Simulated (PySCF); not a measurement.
# Broadened absorption spectrum of CH7Ge2NSi

CH7Ge2NSi.
Cartesian coordinates in Å at the PBE0-D3(BJ)/def2-SVP level; atoms count from 1:
```xyz
12
CH7Ge2NSi angstrom
N      1.6692    2.6847    0.2717
C      1.7680    1.5325    0.1803
Ge     1.8178   -0.3913    0.0155
Ge    -0.4033   -1.0372   -0.7161
Si    -1.9835    0.3410    0.4164
H      2.1639   -0.9122    1.4180
H      2.9520   -0.7072   -0.9694
H     -0.4769   -0.8560   -2.2432
H     -0.5904   -2.5311   -0.3894
H     -1.7601    1.7602    0.0168
H     -1.7818    0.1917    1.8886
H     -3.3725   -0.0763    0.0588
```

Level of theory: TDDFT CAM-B3LYP/def2-SVPD, vertical, gas phase, core orbitals frozen in the response in PySCF 2.14.0, density-fitted response routines. The CAM-B3LYP/def2-SVPD calculation is non-relativistic and has no spin–orbit coupling, an omission that weighs most on germanium.

Each state is given a Gaussian of 0.5 eV full width at half maximum, with ε(max) = 2.175×10⁸ f / Δν̃ (Δν̃ the width in cm⁻¹). The width is an assumption, not a result. The curve ends short of the highest state used, and states not computed would add to its high-energy end.

E (eV), ε (L mol⁻¹ cm⁻¹) and a bar:
```
     6.03         12 
     6.08         27 
     6.13         62 
     6.18        131 
     6.23        265 
     6.28        511 #
     6.33        935 #
     6.38       1629 ##
     6.43       2697 ###
     6.48       4245 #####
     6.53       6351 #######
     6.58       9029 ###########
     6.63      12198 ##############
     6.68      15657 ##################
     6.73      19095 ######################
     6.78      22133 ##########################
     6.83      24392 #############################
     6.88      25587 ##############################
     6.93      25594 ##############################
     6.98      24488 #############################
     7.03      22528 ##########################
     7.08      20090 ########################
     7.13      17581 #####################
     7.18      15354 ##################
```

(1) Locate the maxima and give the states behind the curve.

(2) Coming from long wavelengths, where does ε first pass 100 L mol⁻¹ cm⁻¹?

(3) On this curve, what absorbance would a 10⁻³ mol/L sample give at 193 nm over a 1 cm path?

Answers

(1) 180 nm (6.91 eV), ε about 26000, made up of S1 (11%) and S2 (77%) (ε in L mol⁻¹ cm⁻¹; maxima over ε = 5, shares over 10%). The states used: S1 6.78 eV (f 0.064); S2 6.90 eV (f 0.367); S3 6.93 eV (f 0.042); S4 7.18 eV (f 0.0085); S5 7.26 eV (f 0.026); S6 7.34 eV (f 0.0092); S7 7.43 eV (f 0.085); S8 7.51 eV (f 0.022); S9 7.70 eV (f 0.043); S10 7.78 eV (f 0.258).

(2) At about 201 nm (6.16 eV), 0.61 eV below S1.

(3) 193 nm is 6.424 eV, where ε is about 2500 L mol⁻¹ cm⁻¹, so A = ε c l ≈ 2.5 (Beer–Lambert, with the gas-phase spectrum and the assumed width).

All these states lie below the vertical ionisation energy of 10.20 eV (ΔSCF).

One conformer stands for the species.

Timing: the TDDFT CAM-B3LYP/def2-SVPD run behind this (12 atoms in its input) took 1.8 min of wall time on one thread (processor not recorded).
